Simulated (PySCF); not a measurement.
All values below come from B3LYP-D3(BJ)/def2-TZVP // PBE0-D4/def2-SVP in PySCF 2.14.0. Isolated molecules, 0 K electronic values unless said otherwise. One relaxed conformer stands for a flexible species; it need not be the lowest. B3LYP has the VWN-RPA correlation part, as in Gaussian. Delta-SCF ions had no search for a lower state. Excitations are Tamm–Dancoff values on a coarser integration grid. The basis has no diffuse functions, so Rydberg states are missing or too high.

Reference species (SMILES): `COC([SiH3])([SiH3])[SiH3]` (C–O–C–Si torsion 64°) (neutral, multiplicity 1).

```json
{
 "HOMO": "-6.99 eV",
 "T1 excitation (TDA)": "5.42 eV",
 "vertical ionisation energy (Delta-SCF)": "8.94 eV"
}
```

Changed species: `O(C(OC)(OC)OC)C` (0 of 4 OCH3 replaced by SiH3; the reference has 3 of 4 OCH3 replaced by SiH3).

### Question
Give the shifts of the HOMO, T1 excitation (TDA) and vertical ionisation energy (Delta-SCF).

### Answer
the HOMO drops by 0.73 eV, to -7.72 eV; the T1 excitation (TDA) rises by 2.38 eV, to 7.80 eV; the vertical ionisation energy (Delta-SCF) rises by 0.79 eV, to 9.73 eV.
